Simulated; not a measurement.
Reaction (substitution at a C–B bond): `C/N=C(\C)BO` + NH₃ → `C/N=C(\C)N` + `BO`

Isolated molecules relaxed with PBE0-D4/def2-TZVP; ΔE leaves out vibrations. CBS: MP2 limit from def2 TZ/QZ plus the TZ coupled-cluster correction, frozen cores. This one scheme is used for every species. Double bonds are as drawn, so ΔE can hold a change between cis and trans. DFT in def2-TZVPP. B3LYP here is the variant with VWN-RPA as its local correlation; programs differ in this. Each species was taken in one conformer, which may not be the lowest.

`C/N=C(\C)BO`:

Z-matrix (Å, degrees):
```
C
N 1 1.443
H 1 1.090 2 109.7
H 1 1.098 2 111.7 3 -120.3
H 1 1.098 2 111.7 3 120.3
C 2 1.280 1 118.6 3 -180.0
B 6 1.569 2 114.9 1 -180.0
C 6 1.504 2 124.0 1 0.0
O 7 1.355 6 118.0 2 179.9
H 7 1.198 6 120.9 2 -0.1
H 8 1.089 6 111.2 2 -179.9
H 8 1.095 6 110.9 2 -59.1
H 8 1.095 6 110.9 2 59.2
H 9 0.960 7 113.2 6 -180.0
```

NH₃:

Cartesian coordinates in Å:
```
N -0.097 0.189 0.185
H -0.395 -0.752 0.414
H -0.422 0.383 -0.754
H 0.915 0.180 0.154
```

`C/N=C(\C)N`:

Cartesian coordinates in Å:
```
C 1.707 0.207 -0.659
N 1.021 -0.100 0.569
C -0.247 -0.167 0.555
C -1.122 0.085 -0.640
N -0.909 -0.557 1.696
H 2.778 0.274 -0.465
H 1.563 -0.565 -1.427
H 1.393 1.164 -1.100
H -0.878 -0.623 -1.436
H -2.182 -0.018 -0.408
H -0.943 1.087 -1.037
H -0.334 -0.565 2.524
H -1.847 -0.222 1.828
```

`BO`:

Z-matrix (Å, degrees):
```
B
O 1 1.348
H 1 1.196 2 116.8
H 1 1.202 2 120.7 3 -180.0
H 2 0.961 1 113.5 3 180.0
```

```tsv
level	ΔE (kcal/mol)	difference from CCSD(T)/CBS
PBE-D4	2.9	-2.6
r2SCAN-D4	2.8	-2.7
B3LYP-D4	3.1	-2.4
ωB97M-V	3.6	-1.9
PBE	2.6	-2.9
B3LYP	2.6	-2.9
HF/def2-TZVPP	1.6	-3.9
MP2/def2-TZVPP	4.5	-1.0
CCSD(T)/def2-TZVPP	5.2	-0.3
MP2/CBS(def2)	4.8	-0.7
CCSD(T)/CBS	5.5	0
```

Largest T1 diagnostic among the species: 0.014.

In def2-TZVPP, CCSD(T) changes the Hartree–Fock value by +3.6 kcal/mol (the triples alone add +0.3 kcal/mol) and MP2 changes it by +2.9 kcal/mol.

CCSD(T)/CBS has its own doubt, a few kJ/mol and more with outer-core shells, so smaller differences from it don't rank the levels.

Wall-clock times of runs on species here (4 to 14 atoms): PBE0-D4/def2-TZVPP single point (4 runs), 0.46 to 5.5 s each; B97M-V/def2-TZVPP single point (3 runs), 1.2 to 12 s each; B3LYP-D4/def2-TZVPP single point (4 runs), 0.83 to 8.5 s each; wB97M-V/def2-TZVPP single point (4 runs), 1.9 to 15 s each; PBE0-D4/def2-TZVP vibrational analysis (3 runs), 7.5 s to 4 min each; CCSD(T)/def2-TZVPP single point (4 runs), 1.6 s to 11 min each. They ran on 2 to 4 threads of various AMD EPYC, Arm Neoverse and Intel Xeon processors (where recorded). Some hosts were shared with other jobs. The program was a development build.
